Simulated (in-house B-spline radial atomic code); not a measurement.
Ionising the mendelevium ion Md⁶⁺ with different functionals

Computed with an all-electron radial atomic-structure program (B-spline basis): scalar-relativistic (spin-free X2C) Hamiltonian, Fermi nucleus of rms radius 5.89206 fm, spin-polarised at highest spin, spherical fractional occupations for the functionals, and exact exchange of hybrids averaged over the configuration. The ionisation energy is the difference of two self-consistent energies, [Rn] 5f9 → [Rn] 5f8, without Breit or QED terms; ε is the level of the shell that loses the electron (its least bound occupied spin orbital). There is no spin-orbit coupling in this Hamiltonian.

```csv
method,rung,ΔSCF (eV),-ε(5f) (eV)
PBE0,global hybrid,97.52,90.79
B3LYP,global hybrid,97.58,90.23
TPSSh,global hybrid,97.53,88.96
BHandHLYP,global hybrid,96.77,93.16
r2SCAN0,global hybrid,97.01,90.36
B97-1,global hybrid,97.63,90.39
HSE06,range-separated hybrid,97.43,90.30
wB97X,range-separated hybrid,97.40,93.18
CAM-B3LYP,range-separated hybrid,97.48,92.17
LC-wPBE,range-separated hybrid,97.73,93.43
```

**Question.** Among the functionals, which spreads more, the ΔSCF values or the orbital energies?

**Answer.** The orbital energies: ΔSCF values span about 0.96 eV and the orbital energies 4.46 eV; here energy differences depend much less on the functional than eigenvalues do.

**Question.** How do they compare with the NIST value?

**Answer.** NIST lists 96 eV ± 2 (tabulated theory, ground level to ground level). Errors run from +0.77 to +1.73 eV; all lie within about twice that uncertainty, so the table can't rank the methods.

Timing: 10 timed runs behind this took 0.99 to 4.6 s of wall time each (median 1.4 s), on one thread (processor not recorded).
